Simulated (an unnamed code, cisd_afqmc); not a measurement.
System: SiH₂F, charge 1, singlet. SiH2F+ (SMILES F[SiH2+]).
wB97X-D3(BJ)/def2-SVP geometry:
```xyz
4

F      0.4021     0.9429    -0.2515
Si    -0.1957    -0.4596     0.1225
H      0.2053    -0.9922     1.4309
H     -1.0836    -1.0595    -0.8816
```
Charge +1, spin multiplicity 1.

Total energies in cc-pV(T+d)Z, 12 correlated electrons, 6 frozen orbitals. Radicals and triplets start from unrestricted determinants; spin-orbit coupling is neglected. Correlated methods leave the cores frozen. No relativity. AFQMC is phaseless with a CISD trial state; ± is one standard error, without the phaseless bias. Outlying blocks are dropped, and bars are widened where a walk drifts. Over all cases where full CI ran beside it in this data, AFQMC minus full CI had a median of +0.1 mEh and passed +0.4 mEh in a tenth of the cases.

```tsv
method	program	energy (Eh)	minus AFQMC/CISD (mEh)
HF	unnamed code	-389.32108	377.1 ± 0.3
MP2	unnamed code	-389.67197	26.2 ± 0.3
CCSD	unnamed code	-389.68651	11.7 ± 0.3
CCSD(T)	unnamed code	-389.69685	1.3 ± 0.3
AFQMC/CISD	cisd_afqmc	-389.6982 ± 0.0003	0.0
```

The unnamed code is a quantum-chemistry and plane-wave program.
